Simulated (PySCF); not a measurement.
Spectra and structures to be paired. Computed with TDDFT PBE0/def2-SVPD, vertical, gas phase, core orbitals frozen in the response (PySCF). Geometries: GFN2-xTB; one conformer of each isolated species. Triplets are in the Tamm–Dancoff approximation.

A. `O[SiH2]C(F)F`
B. `N#C[C@]1(C[SiH3])[C@@H]2C[C@@H]21`
C. `C1=C[SiH2]N(C2=CC2)C1`
D. `CC(=O)OC=O`

Lowest singlet levels (six at most, fewer where fewer were computed) with oscillator strengths:

1. 170 nm (f 0.002); 168 nm (f 0.006); 166 nm (f 0.004); 164 nm (f 0.013); 161 nm (f 0.025); 160 nm (f 0.078); T1 6.19 eV
2. 282 nm (f 0.018); 255 nm (f 0.001); 238 nm (f 0.004); 211 nm (f 0.234); 207 nm (f 0.011); 204 nm (f 0.003); T1 4.02 eV
3. 258 nm (f 0.002); 216 nm (f 0.000); 178 nm (f 0.000); 166 nm (f 0.007); 161 nm (f 0.176); 157 nm (f 0.001); T1 4.30 eV
4. 179 nm (f 0.000); 163 nm (f 0.003); 156 nm (f 0.045); 153 nm (f 0.006); 146 nm (f 0.023); 142 nm (f 0.039); T1 6.53 eV

Question: Which spectrum belongs to which structure?

Answer: 1 = B, 2 = C, 3 = D, 4 = A.
- A: S1 at 6.92 eV, HOMO→LUMO (98%); Löwdin shares by element: HOMO fluorine 30%, carbon 26%, silicon 17% (atoms not listed hold the other 26%); LUMO silicon 31%, oxygen 21%, hydrogen 18% or more (atoms not listed hold the other 30%); HOMO -8.55 and LUMO -0.24 eV.
- B: S1 at 7.29 eV, HOMO→LUMO+1 (28%), HOMO-1→LUMO (27%), HOMO-1→LUMO+2 (12%); Löwdin shares by element: HOMO carbon 80% or more (atoms not listed hold the other 20%); LUMO silicon 27%, hydrogen 18% or more, carbon 13% or more (atoms not listed hold the other 43%); HOMO -8.16 and LUMO 0.29 eV.
- C: S1 at 4.40 eV, HOMO→LUMO (99%); Löwdin shares by element: HOMO carbon 58% or more, nitrogen 21% (atoms not listed hold the other 21%); LUMO carbon 72% or more, silicon 10% (atoms not listed hold the other 19%); HOMO -5.68 and LUMO -0.36 eV; point group Cs.
- D: S1 at 4.81 eV, HOMO→LUMO (96%); Löwdin shares by element: HOMO oxygen 76%, carbon 7% or more (atoms not listed hold the other 17%); LUMO carbon 42% or more, oxygen 38% or more (atoms not listed hold the other 20%); HOMO -8.10 and LUMO -1.25 eV; point group Cs, 2 of its 6 listed states under f = 0.0005.

Timing: 4 timed runs behind this (TDDFT PBE0/def2-SVPD; inputs of 9 to 17 atoms) took 11 to 75 s of wall time each, on one thread of Arm Neoverse V1 or Intel Xeon 6975P-C (where recorded). Some hosts were shared, so the times are rough.
